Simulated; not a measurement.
Values are calculated unless marked as measured or tabulated.
Isoelectronic series with 7 electrons, all held in the configuration [He] 2s2 2p3, which need not be the ground one along the series. Level of theory: scalar-relativistic Kohn-Sham, SCAN, spin-polarised, spherical densities, finite nucleus; open shells are filled with parallel spins first (spin-orbit coupling, left out, can overturn this in heavy ions); meta-GGA in the generalised Kohn-Sham scheme; Fermi nuclear charge, rms radius of each element as measured or else 0.836 A^(1/3) + 0.57 fm (a radial shooting solver on a logarithmic mesh with Libxc functionals). Total energies (hartree) and orbital eigenvalues (hartree):

ion     E (hartree)      2p up    2s down      2s up
No95+   -19382.8672  -1275.746  -1486.445  -1493.437
Lr96+   -19852.6949  -1304.128  -1525.901  -1533.000
Rf97+   -20332.4200  -1332.888  -1566.340  -1573.547
Sg99+   -21321.3557  -1391.554  -1650.194  -1657.621
Bh100+  -21831.1617  -1421.466  -1693.683  -1701.222
Hs101+  -22351.8601  -1451.769  -1738.286  -1745.939
Mt102+  -22882.3750  -1482.467  -1783.920  -1791.689
Ds103+  -23424.5258  -1513.562  -1830.757  -1838.642
Rg104+  -23979.1149  -1545.057  -1878.881  -1886.884
Fl107+  -25715.8351  -1641.982  -2030.979  -2039.347
Mc108+  -26321.5651  -1675.114  -2084.531  -2093.023
Lv109+  -26940.5126  -1708.665  -2139.518  -2148.137
Og111+  -28223.4168  -1777.037  -2254.363  -2263.238

Run times: 13 timed runs behind this needed 0.1 to 0.13 s of wall time each (median 0.1 s), on one thread (processor not recorded).
